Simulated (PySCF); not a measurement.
## Computed properties of Ga2(mu-H)2(H)4 (Ga₂H₆), SMILES [GaH3].[GaH3] (of the two monomers; the molecule is their bridged dimer), neutral, multiplicity 1

Ga2(mu-H)2(H)4 (Ga₂H₆), SMILES [GaH3].[GaH3] (of the two monomers; the molecule is their bridged dimer), neutral, multiplicity 1. Coordinates come from a r2SCAN-D4/def2-TZVP optimisation. The isomer is the one that the SMILES or the coordinates give; other isomers of the formula were not compared. Other conformers were not sampled. All values are computed for the isolated molecule unless a solvent is named; none is compared with measurement here.

**Structure.** The optimised structure has D2h symmetry. All 18 harmonic modes at r2SCAN-D4/def2-TZVP (PySCF) are real, so it is a minimum.

**Vibrations.** The strongest infrared lines (harmonic, unscaled, degenerate partners summed) lie at 1352 cm⁻¹ (881 km/mol, H 99 %), 674 cm⁻¹ (484 km/mol, H 97 %), 2043 cm⁻¹ (353 km/mol, H 98 %). The softest mode is at 209 cm⁻¹ and the zero-point energy is 27.2 kcal/mol.

**Electronic structure.** r2SCAN/def2-TZVPD (PySCF) places the frontier levels at -7.77 and -1.68 eV, a gap of 6.09 eV, and gives a dipole moment of 0.00 D and a mean polarisability of 66.2 bohr³. PBE/def2-TZVPD (PySCF) at the same geometry gives -7.45 and -1.97 eV, so its gap is 0.61 eV narrower. An orbital gap is neither the optical nor the fundamental gap.

**Excitations.** TDA-CAM-B3LYP/def2-SVPD (PySCF) has S1 at 6.52 eV (190 nm, f = 0.000, dark); the most intense of the 10 singlets computed lies at 8.53 eV (f = 0.69). T1 (TDA) is at 6.12 eV, 0.40 eV under S1. TDA-PBE/def2-SVPD (PySCF) puts S1 at 5.58 eV. No vertical singlet excitation falls in the visible range (under 3.1 eV).

**NMR.** GIAO shifts at HF/pcSseg-1 (PySCF) (non-relativistic, atoms alike by connectivity averaged): ¹H from 1.9 to 4.3 ppm against TMS.
